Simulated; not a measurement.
Gd II, 63 electrons, occupied as [Xe] 4f7 5d1 6s1 (the NIST ground configuration). Calculated with a radial shooting solver on a logarithmic mesh with Libxc functionals: Dirac Kohn-Sham, PBE, spin-unpolarised, spherical densities, finite nucleus; open shells fill j = l - 1/2 first; Fermi nuclear charge, rms radius 5.1569 fm.

Radial electron density D(r) = 4 pi r^2 rho(r):

```
   r/bohr * D(r) (the largest magnitude, 110, reaches the edge; | marks zero)
 0.001444 |   *
 0.001957 |     *
 0.002673 |         *
 0.003623 |              *
  0.00491 |                    *
 0.006654 |                            *
 0.009018 |                                    *
  0.01222 |                                         *
   0.0167 |                                          *
  0.02263 |                                       *
  0.03067 |                                     *
  0.04156 |                                           *
  0.05633 |                                                     *
  0.07634 |                                                      *
   0.1043 |                                            *
   0.1413 |                                           *
   0.1916 |                                                 *
   0.2596 |                                   *
   0.3518 |                    *
   0.4768 |                       *
   0.6462 |                   *
   0.8829 |         *
    1.197 |     *
    1.622 |   *
    2.198 |*
    2.979 *
    4.037 *
    5.515 *
    7.474 *
    10.13 *
```

D(r) has 4 maxima, at r = 0.0153, 0.0677, 0.189, 0.517 bohr, and minima at 0.0295, 0.123, 0.372 bohr, inside which lie 2.02, 11.15, 29.39 electrons.

Timing: the run behind this needed 0.17 s on one thread (processor not recorded).
